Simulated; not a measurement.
Ideal-gas functions of CH$_{2}$BrNO, SMILES `N=C(O)Br` at 500 K and 1 bar, from a frequency run at PBE0-D4/def2-TZVP.

Molar mass 123.94 g/mol, point group Cs (symmetry number 1), electronic degeneracy 1, moments of inertia 44.185, 157.602, 201.787 u Å². Harmonic wavenumbers (cm⁻¹, unscaled): 355, 406, 411, 593, 662, 806, 1046, 1134, 1354, 1757, 3502, 3797.

Use S(trans) = R[1.5 ln M + 2.5 ln T − 1.1517]; rotational temperatures θ = 24.2544 K / I; S(rot) = R[ln(√π/σ · √(T³/θAθBθC)) + 1.5]; for each mode x = 1.438777 ν̃/T, S = R[x/(eˣ − 1) − ln(1 − e⁻ˣ)] and H = RT x/(eˣ − 1); 1 cm⁻¹ = 0.0119627 kJ/mol; R = 8.31446 J/(mol·K).

Question: By hand: the entropy, in J/(mol·K).

Answer: Translation 179.7. Rotation: θ = 0.5489, 0.1539, 0.1202 K, giving 113.8. Vibration, mode by mode: 8.49, 7.48, 7.39, 4.81, 4.11, 2.96, 1.72, 1.40, 0.84, 0.32, 0.00, 0.00, in all 39.5. Electronic 0.0. Sum 333.0 J/(mol·K).

Question: By hand: H − E and G − E in kJ/mol, counted from the electronic energy.

Answer: Zero-point energy ½ × 15823 × 0.0119627 = 94.6; thermal vibration 12.4; translation, rotation and pV give 4 RT = 16.6. H − E = 123.6 kJ/mol, and G − E = 123.6 − 500 × 333.0/1000 = -42.9 kJ/mol.

Vibration gives 12 % of the entropy. The sum counts one conformer and one mirror image; others add a mixing term.

Wall-clock times of runs on this molecule (6 atoms): PBE0-D4/def2-TZVP relaxation, 19 s; PBE0-D4/def2-TZVP vibrational analysis, 67 s. They ran on 2 threads of Arm Neoverse V2. The hosts were shared with other jobs. The program was a development build.
